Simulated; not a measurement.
Two isomers of C2H5NSe: A = `CC(=N)[SeH]`, B = `C1NC[Se]1`.

Isolated molecules relaxed with PBE0-D4/def2-TZVP; ΔE leaves out vibrations. CBS: MP2 limit from def2 TZ/QZ plus the TZ coupled-cluster correction, frozen cores. Functionals use def2-TZVPP. B3LYP here is the variant with VWN-RPA as its local correlation; programs differ in this. For Se outer-core shells are correlated without core-valence functions, which leaves a few kJ/mol of doubt a bond. Scalar relativity is left out up to krypton. One conformer a species, not always the lowest.

**Question.** Which is lower in electronic energy at CCSD(T)/CBS, and by how much? (An estimate is asked.)

**Answer.** The program gave: A, by 76.7 kJ/mol.

**Question.** Give E(B) − E(A) in kJ/mol with CCSD/def2-TZVPP, CCSD(T)/def2-TZVPP, HF/def2-TZVPP, r2SCAN-D4, LDA (SPW92), PBE0-D4, B3LYP. (Best estimate.)

**Answer.** The calculation gave: CCSD/def2-TZVPP 75.7, CCSD(T)/def2-TZVPP 78.1, HF/def2-TZVPP 85.8, r2SCAN-D4 91.5, LDA (SPW92) 69.9, PBE0-D4 70.9, B3LYP 90.7. None reverses the order clearly.

**Question.** Does the order hold for the free energy at 298.15 K (harmonic terms from PBE0-D4)? (Estimate.)

**Answer.** The calculation gave: Yes: G(B) − G(A) = +93.5 kJ/mol, for one conformer each.

Largest T1 diagnostic: 0.012.

From BLYP to BHLYP (50 % exact exchange), in def2-TZVPP and without D4, E(B) − E(A) moves by −21.2 kJ/mol. Leaving LDA and LC-ωPBE aside and taking each functional with its dispersion term where it has one, the values, not all of them listed here, spread over 34.5 kJ/mol, from PBE-QIDH to BLYP-D4. LDA lies −13.1 kJ/mol from PBE without D4.

Wall-clock times of runs on species here (9 atoms): BLYP-D4/def2-TZVPP single point (2 runs), 1.4 to 1.6 s each; PBE0-D4/def2-TZVPP single point (2 runs), 2.2 to 2.4 s each; PBE0-D4/def2-TZVP relaxation (2 runs), 16 to 18 s each; PBE0-D4/def2-TZVP vibrational analysis (2 runs), 57 to 84 s each. They ran on 4 threads of Arm Neoverse V1 or Arm Neoverse V2. The hosts were shared with other jobs. The program was a development build.
